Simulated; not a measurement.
Species: C₂Si, charge 0, multiplicity 1. 
Structure (B3LYP-D3(BJ)/def2-TZVP minimum search):
```
C
C 1 1.2604
Si 1 1.8443 2 70.02
```
Charge 0, spin multiplicity 1.

Wanted: vertical triplet-singlet gap (E(triplet) - E(singlet); each state is the SCF solution reached for its spin; for the triplet T1 is 0.068; for the singlet the Hartree-Fock reference is unstable and T1 is 0.021), in kcal/mol. Cores are frozen in MP2, double hybrids, RPA and coupled cluster. Open shells: UHF or UKS. Spin-orbit coupling is left out. No relativistic terms. Basis-set limits of correlation are two-point, X^-3; Hartree-Fock from the larger set. [CCSD(T)-MP2]/basis is that difference in the basis named.

| level | program | vertical triplet-singlet gap (kcal/mol) |
|---|---|---|
| HF/aug-cc-pV(D+d)Z | unnamed code | 32.6 |
| HF/aug-cc-pV(T+d)Z | unnamed code | 32.4 |
| HF/aug-cc-pV(Q+d)Z | unnamed code | 32.3 |
| SVWN5/def2-TZVPD | unnamed code | 39.6 |

Q: Predict the RI-MP2/CBS(aug-cc-pV(T+d)Z,aug-cc-pV(Q+d)Z)+[CCSD(T)-MP2]/aug-cc-pV(T+d)Z result.

A: 45.4 kcal/mol, so SVWN5/def2-TZVPD differs from it by -5.8 kcal/mol.
